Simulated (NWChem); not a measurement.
BH₅S; SMILES of its parts B.S

```xyz
7

B     -0.0002    -1.4593     0.0077
H      1.0143    -1.6735     0.6209
H     -1.0188    -1.6731     0.6143
H      0.0035    -1.7377    -1.1607
S      0.0000     0.6126     0.0598
H      0.9840     0.9580    -0.7993
H     -0.9783     0.9583    -0.8057
```
Atoms are numbered in this order, from 1.

Program: NWChem. Coordinates come from a B3LYP/6-31G* (spherical d) optimisation. Vzz is the largest principal value of the second derivative of the potential at the nucleus (NWChem prints the opposite sign); η is the asymmetry. Non-relativistic.

For level CAM-B3LYP/def2-SVP:

```
Item           Result
-------------  ------
Vzz B1 (a.u.)   0.354
Vzz S5 (a.u.)  -2.141
```

### Question
What are these values for level Hartree-Fock/cc-pVTZ?

### Answer
- Vzz B1 (a.u.) = 0.391
- Vzz S5 (a.u.) = -2.241
